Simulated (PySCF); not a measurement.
C6H7ClO2Si.
SMILES with atom numbers: `[CH3:1][c:2]1[o:3][c:4]([C:5](=[O:6])[Cl:7])[cH:8][c:9]1[SiH3:10]`

NICS = −σ at a ghost point: NICS(0) at the centroid of the ring atoms, NICS(1) 1 Å to either side along the normal of their mean plane, zz for the tensor component along that normal. Level: GIAO PBE0/pcSseg-1 (PySCF, non-relativistic, gas phase) on the GFN2-xTB geometry, one conformer.

Ring bond lengths (Å), with Mayer bond orders in brackets: C2–O3 1.335 (1.13), O3–C4 1.356 (1.03), C4–C8 1.381 (1.43), C8–C9 1.408 (1.32), C9–C2 1.382 (1.46).

What do the NICS probes read (ppm)?

```csv
ring,type,NICS(0),"NICS(1), two faces","NICS(1)zz, two faces",rms pucker (Å),"centre to ring atoms, mean (Å)"
C2–O3–C4–C8–C9,5-membered ring with O; formal bonds all aromatic,-9.8,-10.0 / -9.9,-23.1 / -22.8,0.00,1.17
```

What can be read from them?

- C2–O3–C4–C8–C9: mean NICS(1)zz -22.9 ppm, shielded, aromatic by this magnetic criterion (flat ring, no four-coordinate atom).

How equal are the bonds by HOMA? HOMA = 1 − mean of α(R − Ropt)² over the ring bonds, with Krygowski's 1993 parameters (CC: Ropt 1.388 Å, α 257.7 Å⁻²; CO: Ropt 1.265 Å, α 157.38 Å⁻²).

- C2–O3–C4–C8–C9: HOMA 0.56; the largest term is that of O3–C4, α(R − Ropt)² = 1.32.

List the ring angles and the Hirshfeld charges of the ring atoms.

- C2–O3–C4–C8–C9: C2 111.4° (+0.102 e), O3 107.4° (-0.045 e), C4 109.3° (+0.023 e), C8 107.1° (-0.049 e), C9 104.9° (-0.133 e); sum 540.0° against 540° for a flat convex ring.

Shape of the structure used: `[CH3:1][c:2]1[o:3][c:4]([C:5](=[O:6])[Cl:7])[cH:8][c:9]1[SiH3:10]`: O3–C4–C5–O6 -179°.

Time and hardware: the PBE0/pcSseg-1 NMR shielding run behind this (17 atoms in its input) needed 58 s of wall time on one thread of Arm Neoverse V1, with a peak memory of 0.93 GiB. The machine was shared with other jobs, which can slow a run.
